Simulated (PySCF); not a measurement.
## HOMO energy and vertical ionisation energy

ωB97X-D3(BJ)/ma-def2-SVP single points (PySCF) on relaxed neutral molecules. The ionisation energy is the difference of two SCF energies at the neutral's structure.

```tsv
molecule	−ε(HOMO) / eV	vertical ionisation energy / eV
benzyl(dimethyl)arsane, `C[As](C)Cc1ccccc1` (C9H13As)	8.72	8.47
`C[S](C)->[Cu][Br]` (C2H6BrCuS)	8.87	8.81
dichlorophenylborane, `ClB(Cl)c1ccccc1` (C6H5BCl2)	10.00	9.71
4-fluorobenzotrifluoride, `Fc1ccc(C(F)(F)F)cc1` (C7H4F4)	10.15	9.97
hexafluorobenzene, `Fc1c(F)c(F)c(F)c(F)c1F` (C6F6)	10.42	10.35
`[H]B([H])OCC` (C2H7BO)	11.07	11.24
GaCl2(vinyl), `C=[CH][Ga]([Cl])[Cl]` (C2H3Cl2Ga)	11.22	?
2,2,3,3,4,4,4-heptafluoro-1-butanol, `OCC(F)(F)C(F)(F)C(F)(F)F` (C4H3F7O)	11.66	11.82
1,1,1,3,3,3-hexafluoro-2-propanol, `OC(C(F)(F)F)C(F)(F)F` (C3H2F6O)	12.29	12.48
```

Fit a straight line to the complete rows and predict the ionisation energy of GaCl2(vinyl), `C=[CH][Ga]([Cl])[Cl]` (C2H3Cl2Ga).

IE = -1.313 + 1.122·(−ε) (8 points, rms 0.11 eV, correlation 0.996). At 11.22 this gives 11.28 eV; the calculation itself gave 11.05 eV, so the fit is off by 0.23.

(GaCl2(vinyl)) Run with `OMP_NUM_THREADS=1 python redox_run.py task.json out` on 1 thread of Arm Neoverse V1, a shared host. Structures, frequencies and single points: 5.9 min of wall time.
